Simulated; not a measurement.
Be II, configuration 1s1 2s2 (not the ground configuration). All-electron calculation, Dirac Kohn-Sham, BLYP, spin-unpolarised, spherical densities, point nucleus. Program: a radial shooting solver on a logarithmic mesh with Libxc functionals.

Unscreened Slater integrals over Kohn-Sham orbitals (eV). Large and small components are both included.

integral          value
F0(2s1/2,2s1/2)  12.787
F0(2s1/2,1s1/2)  17.952
G0(2s1/2,1s1/2)  1.4592
F0(1s1/2,1s1/2)  66.096

The calculation behind this took 0.02 s on one thread of Arm Neoverse V2. The host was shared, so the time is rough.
